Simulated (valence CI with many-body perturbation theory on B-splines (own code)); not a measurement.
**Hs94+: electric-dipole lines**

Method: configuration interaction combined with many-body perturbation theory (CI+MBPT): four valence electrons over a frozen Dirac-Fock core [Ne], radial functions for each j: 11 s, 11 p, 10 d, 8 f, 5 g, 2 h, with the one-electron correlation potential Σ1, the two-electron term Σ2, the three-electron term Σ3, Breit, model QED; selected CI, second order for the rest, scaled by the run's own slope (own B-spline code, finite nucleus).

The last digits are not significant, and no measured levels were compared; by estimate large intervals hold to a few tenths of a per cent, small ones and those within an open d or f shell to about a per cent. Among the levels kept, up to 690 cm⁻¹ of a level comes from second order outside the variational space, and about a tenth of that is noise between levels of different J, which matters for small intervals.

Lines 151 to 200 of 522 in falling wavelength, among levels below 8727.7 eV, chosen from the strongest by gf and those to the six lowest levels. Wavelengths and rates use the calculated energies. Electric multipoles are in the length gauge, E1 and E2 with the static RPA response of the core. Weak lines are less certain than strong ones. Lines between different terms over intervals too small for the method are left out, as are lines whose strength nearly cancels. The highest levels of a list are the least certain.

Levels are named by their leading jj configuration (3d3/2^4 stands for four electrons in 3d with j = 3/2), which in mixed levels can hold well under half, so a name can repeat and another be missing. Letters in brackets count levels of one name in rising energy.

```
λ vac (nm)                           Upper                           Lower   A (s⁻¹)  S (a.u.)
     1.422      (3s 3p3/2^2 3d5/2) J=3 [c]                (3s 3p3/2^3) J=2  3.42e+12  3.39e-02
     1.415      (3s 3p3/2^2 3d5/2) J=2 [b]                (3s 3p3/2^3) J=2  6.76e+11  4.72e-03
     1.414           (3p1/2^2 3d5/2^2) J=4  (3s 3p1/2 3d3/2 3d5/2) J=4 [a]  5.20e+11  6.53e-03
     1.414      (3s 3p1/2 3d5/2^2) J=1 [a]  (3s 3p1/2 3p3/2 3d5/2) J=1 [a]  1.35e+12  5.66e-03
     1.413  (3s 3p1/2 3d3/2 3d5/2) J=4 [d]  (3s 3p1/2 3p3/2 3d3/2) J=3 [b]  8.46e+11  1.06e-02
     1.413          (3s 3p1/2^2 3d5/2) J=2          (3s 3p1/2^2 3p3/2) J=2  3.29e+11  2.29e-03
     1.413       (3p1/2^2 3d3/2 3d5/2) J=3      (3s 3p1/2 3d3/2^2) J=2 [a]  5.62e+11  5.47e-03
     1.409      (3s 3p1/2 3d5/2^2) J=4 [a]  (3s 3p1/2 3p3/2 3d5/2) J=4 [a]  1.36e+12  1.69e-02
    0.5914              (3s^2 3p3/2^2) J=2          (3s^2 3p1/2 3d3/2) J=2  1.35e+10  6.90e-06
    0.5903              (3s^2 3p3/2^2) J=2          (3s 3p1/2^2 3p3/2) J=1  1.13e+11  5.72e-05
    0.5812              (3s^2 3p3/2^2) J=0          (3s 3p1/2^2 3p3/2) J=1  1.04e+11  1.00e-05
    0.5812              (3s^2 3p3/2^2) J=2          (3s 3p1/2^2 3p3/2) J=2  3.75e+10  1.82e-05
    0.4651      (3s 3p3/2 3d3/2^2) J=3 [a]  (3s 3p1/2 3p3/2 3d3/2) J=2 [f]  6.51e+12  2.26e-03
    0.4624      (3s 3p3/2^2 3d5/2) J=4 [a]          (3s^2 3p3/2 3d5/2) J=3  1.41e+13  6.18e-03
    0.4615       (3p1/2 3p3/2 3d3/2^2) J=3      (3s 3p1/2 3d3/2^2) J=2 [b]  5.78e+12  1.96e-03
    0.4593      (3s 3p3/2^2 3d3/2) J=3 [a]          (3s^2 3p3/2 3d3/2) J=2  1.94e+13  6.51e-03
    0.4591          (3s 3p3/2^2 3d5/2) J=0          (3s^2 3p3/2 3d5/2) J=1  3.07e+13  1.47e-03
    0.4582  (3s 3p1/2 3p3/2 3d3/2) J=2 [a]          (3s^2 3p1/2 3d3/2) J=2  1.91e+12  4.54e-04
    0.4576  (3s 3p1/2 3p3/2 3d3/2) J=2 [a]          (3s 3p1/2^2 3p3/2) J=1  1.27e+12  2.99e-04
    0.4575      (3s 3p1/2 3p3/2^2) J=2 [a]          (3s^2 3p1/2 3p3/2) J=2  2.55e+11  6.04e-05
    0.4573      (3s 3p3/2 3d3/2^2) J=2 [a]  (3s 3p1/2 3p3/2 3d3/2) J=1 [d]  1.85e+13  4.38e-03
    0.4569  (3s 3p1/2 3p3/2 3d5/2) J=2 [a]          (3s^2 3p1/2 3d5/2) J=2  1.05e+13  2.47e-03
    0.4564  (3s 3p1/2 3p3/2 3d3/2) J=1 [a]          (3s^2 3p1/2 3d3/2) J=2  1.05e+12  1.48e-04
    0.4563      (3s 3p1/2 3p3/2 3d3/2) J=0          (3s 3p1/2^2 3p3/2) J=1  5.90e+11  2.77e-05
    0.4563      (3s 3p3/2^2 3d3/2) J=2 [b]          (3s^2 3p3/2 3d3/2) J=1  1.77e+13  4.14e-03
    0.4554          (3s 3p3/2^2 3d5/2) J=5          (3s^2 3p3/2 3d5/2) J=4  2.86e+13  1.46e-02
    0.4554      (3s 3p1/2 3p3/2^2) J=2 [a]          (3s^2 3p1/2 3p3/2) J=1  1.89e+13  4.41e-03
    0.4550  (3s 3p1/2 3p3/2 3d3/2) J=2 [d]          (3s^2 3p1/2 3d3/2) J=1  1.19e+13  2.76e-03
    0.4548  (3s 3p1/2 3p3/2 3d3/2) J=3 [a]          (3s^2 3p1/2 3d3/2) J=2  1.27e+12  4.12e-04
    0.4544      (3s 3p3/2^2 3d5/2) J=4 [a]          (3s^2 3p3/2 3d5/2) J=4  1.98e+13  8.27e-03
    0.4543      (3s 3p3/2 3d3/2^2) J=3 [a]  (3s 3p1/2 3p3/2 3d3/2) J=2 [e]  3.30e+13  1.07e-02
    0.4542   (3p1/2 3p3/2^2 3d3/2) J=1 [a]  (3s 3p1/2 3p3/2 3d3/2) J=1 [b]  3.17e+13  4.40e-03
    0.4540       (3p1/2 3p3/2^2 3d3/2) J=3  (3s 3p1/2 3p3/2 3d3/2) J=2 [d]  6.44e+12  2.08e-03
    0.4538          (3s 3p3/2^2 3d3/2) J=4          (3s^2 3p3/2 3d3/2) J=3  5.05e+13  2.10e-02
    0.4538       (3p1/2 3p3/2^2 3d3/2) J=0  (3s 3p1/2 3p3/2 3d3/2) J=1 [c]  7.39e+13  3.41e-03
    0.4528      (3s 3p3/2^2 3d3/2) J=1 [a]      (3s 3p1/2 3p3/2^2) J=1 [b]  3.04e+13  4.18e-03
    0.4525  (3s 3p1/2 3p3/2 3d5/2) J=3 [b]          (3s^2 3p1/2 3d5/2) J=3  9.69e+12  3.10e-03
    0.4521   (3p1/2 3p3/2 3d3/2^2) J=2 [b]      (3s 3p1/2 3d3/2^2) J=1 [b]  2.58e+13  5.89e-03
    0.4521       (3p1/2 3p3/2^2 3d3/2) J=3  (3s 3p1/2 3p3/2 3d3/2) J=3 [c]  5.68e+12  1.81e-03
    0.4521  (3s 3p1/2 3p3/2 3d3/2) J=2 [a]          (3s 3p1/2^2 3p3/2) J=2  8.04e+10  1.83e-05
    0.4521          (3s 3p1/2 3p3/2^2) J=3          (3s^2 3p1/2 3p3/2) J=2  1.30e+13  4.16e-03
    0.4521       (3p1/2 3p3/2^2 3d3/2) J=4  (3s 3p1/2 3p3/2 3d3/2) J=3 [c]  1.14e+13  4.68e-03
    0.4512   (3p1/2 3p3/2^2 3d3/2) J=2 [a]  (3s 3p1/2 3p3/2 3d3/2) J=2 [c]  2.36e+13  5.35e-03
    0.4512  (3s 3p1/2 3p3/2 3d5/2) J=4 [b]          (3s^2 3p1/2 3d5/2) J=3  6.66e+12  2.72e-03
    0.4511       (3p1/2 3p3/2 3d3/2^2) J=3       (3p1/2^2 3p3/2 3d3/2) J=3  6.08e+12  1.93e-03
    0.4508   (3p1/2 3p3/2^2 3d3/2) J=1 [b]          (3s^2 3d3/2^2) J=0 [a]  3.97e+13  5.39e-03
    0.4506   (3p1/2 3p3/2 3d3/2^2) J=2 [a]       (3p1/2^2 3p3/2 3d3/2) J=1  6.03e+12  1.36e-03
    0.4505       (3p1/2 3p3/2 3d3/2^2) J=4       (3p1/2^2 3p3/2 3d3/2) J=3  7.69e+13  3.12e-02
    0.4504      (3s 3p3/2^2 3d3/2) J=1 [b]          (3s^2 3p3/2 3d3/2) J=2  3.80e+13  5.14e-03
    0.4503  (3s 3p1/2 3p3/2 3d3/2) J=1 [a]          (3s 3p1/2^2 3p3/2) J=2  1.61e+12  2.18e-04
```

Time and hardware: the run behind this took 2.4 min on one thread of Arm Neoverse V1. The host was shared, so the time is rough.
